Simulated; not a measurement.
Intended: C2F4, charge +1, doublet, geometry from GFN2-xTB (a state made from the parent by changing its charge; the spin is typed, not shown lowest), MP2/STO-3G.

The input:
Input:
```yaml
crystal:
  periodic: [false, false, false]
  atoms:
    - {symbol: F, position_ang: [-1.35271688, 0.00082784, 1.12268403]}
    - {symbol: C, position_ang: [-0.70852094, -0.02613901, 0.02292277]}
    - {symbol: F, position_ang: [-1.41862743, -0.10306927, -1.03302276]}
    - {symbol: C, position_ang: [0.70852094, 0.02613901, -0.02292277]}
    - {symbol: F, position_ang: [1.35271688, -0.00082784, -1.12268403]}
    - {symbol: F, position_ang: [1.41862743, 0.10306927, 1.03302276]}
basis:
  gaussian:
    orbitals: STO-3G
total_charge: 1
magnetization: {spin_polarized: true, initial_magnetization: 1}
correlation: {method: mp2}
scf:
  occupations: {method: fixed}
```

What the program printed (banner, timings and long lists left out):

```
Error: invalid value for `basis.gaussian`: such a run doesn't read scf.occupations; remove what it names
```

What went wrong, and how is it mended?

A plane-wave key was typed in a Gaussian-basis run. The program stops before any SCF cycle: `Error: invalid value for 'basis.gaussian': such a run doesn't read scf.occupations; remove what it names`. Mend: drop it.
```diff
 correlation: {method: mp2}
-scf:
-  occupations: {method: fixed}
```
The mended run converges to -466.85062 Eh.
